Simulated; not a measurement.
`N[Si](O)(O)C=O` → `NC=O` + `O[Si]O`  (silylene formation by 1,1-elimination)

Gas-phase electronic energies from the program, PBE0-D4/def2-TZVP geometries. CBS: MP2 limit from def2 TZ/QZ plus the TZ coupled-cluster correction, frozen cores. This one scheme is used for every species. Functionals use def2-TZVPP. B3LYP here is the variant with VWN-RPA as its local correlation; programs differ in this. HSE06 is defined as in plane-wave codes. Each species was taken in one conformer, which may not be the lowest.

| level | ΔE (kJ/mol) | difference from CCSD(T)/CBS |
| --- | --- | --- |
| LDA (SPW92) | 136.5 | -19.5 |
| PBE-D4 | 123.3 | -32.7 |
| revPBE-D4 | 126.3 | -29.7 |
| r2SCAN-D4 | 149.5 | -6.5 |
| PBE0-D4 | 143.3 | -12.7 |
| B3LYP-D4 | 135.7 | -20.3 |
| r2SCAN0-D4 | 158.9 | 2.9 |
| HSE06-D4 | 142.7 | -13.3 |
| CAM-B3LYP-D4 | 144.2 | -11.8 |
| ωB97X-V | 151.2 | -4.8 |
| ωB97M-V | 139.9 | -16.1 |
| PBE-QIDH | 155.7 | -0.3 |
| PBE | 112.0 | -44.0 |
| revPBE | 99.0 | -57.0 |
| BLYP | 95.3 | -60.7 |
| r2SCAN | 146.4 | -9.6 |
| PBE0 | 133.4 | -22.6 |
| B3LYP | 117.7 | -38.3 |
| r2SCANh | 150.1 | -5.9 |
| r2SCAN0 | 155.3 | -0.7 |
| HSE06 | 133.4 | -22.6 |
| BHLYP | 142.3 | -13.7 |
| CAM-B3LYP | 134.0 | -22.0 |
| LC-ωPBE | 152.3 | -3.7 |
| RPA@PBE/def2-TZVPP | 134.9 | -21.1 |
| HF/def2-SVP | 128.0 | -28.0 |
| MP2/def2-SVP | 128.8 | -27.2 |
| CCSD/def2-SVP | 119.8 | -36.2 |
| CCSD(T)/def2-SVP | 117.2 | -38.8 |
| HF/def2-TZVPP | 145.8 | -10.2 |
| MP2/def2-TZVPP | 157.3 | 1.3 |
| SCS-MP2/def2-TZVPP | 152.5 | -3.5 |
| CCSD/def2-TZVPP | 150.6 | -5.4 |
| CCSD(T)/def2-TZVPP | 149.4 | -6.6 |
| HF/def2-QZVPP | 146.3 | -9.7 |
| MP2/def2-QZVPP | 161.2 | 5.2 |
| SCS-MP2/def2-QZVPP | 157.2 | 1.2 |
| HF/CBS(def2) | 146.3 | -9.7 |
| MP2/CBS(def2) | 163.9 | 7.9 |
| CCSD/CBS(def2) | 157.2 | 1.2 |
| CCSD(T)/CBS | 156.0 | 0 |

Largest T1 diagnostic among the species: 0.016.

The D4 term adds +18.0 kJ/mol with B3LYP and +9.9 kJ/mol with PBE0; it sums over pairs of atoms, weighted by their polarisabilities, and B3LYP, whose exchange is more repulsive, gets the larger term. From r2SCAN to r2SCAN0 (25 % exact exchange), in def2-TZVPP and without D4, ΔE moves by +8.9 kJ/mol.

CCSD(T)/CBS has its own doubt, a few kJ/mol and more with outer-core shells, so smaller differences from it don't rank the levels.

Wall times of runs on species here (5 to 11 atoms): CCSD(T)/def2-SVP single point (3 runs), 0.25 to 7 s each on 2 to 4 threads; PBE-D4/def2-TZVPP single point (3 runs), 0.35 to 3.5 s each on 2 to 4 threads; r2SCAN0-D4/def2-TZVPP single point (3 runs), 0.5 to 4.9 s each on 2 to 4 threads; wB97X-V/def2-TZVPP single point (3 runs), 0.75 to 7.5 s each on 2 to 4 threads; PBE0-D4/def2-TZVP relaxation (3 runs), 1.9 to 49 s each on 2 to 4 threads; CCSD(T)/def2-QZVPP single point, 2.1 min on 2 threads. They ran on AMD EPYC 9R45 or virtual AMD Turin (where recorded). Some hosts were shared, so the times are rough. The program was a development build.
